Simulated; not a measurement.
The same silylene extrusion along the group F, Cl, Br.

Isolated molecules relaxed with PBE0-D4/def2-TZVP; ΔE leaves out vibrations. CBS: MP2 limit from def2 TZ/QZ plus the TZ coupled-cluster correction, frozen cores. This one scheme is used for every species. DFT in def2-TZVPP. For Br outer-core shells are correlated without core-valence functions, which leaves a few kJ/mol of doubt a bond. Scalar relativity is left out up to krypton.

```
                          reaction  RPA@PBE/def2-TZVPP (kJ/mol)  PBE-D4 (kJ/mol)  CCSD(T)/CBS(def2) (kJ/mol)
    `C[SiH](F)F` → `CF` + `F[SiH]`                          429              447                         468
`C[SiH](Cl)Cl` → `CCl` + `[SiH]Cl`                          340              364                         375
`C[SiH](Br)Br` → `CBr` + `[SiH]Br`                          317              344                         358
```

Largest T1 diagnostic: 0.015, for `F[SiH]`.

Wall-clock times of runs on species here: PBE0-D4/def2-TZVP vibrational analysis (9 runs), 3.7 s to 4.1 min each. They ran on 2 to 4 threads of AMD EPYC 7R13 (where recorded). Some shared hosts; development build.
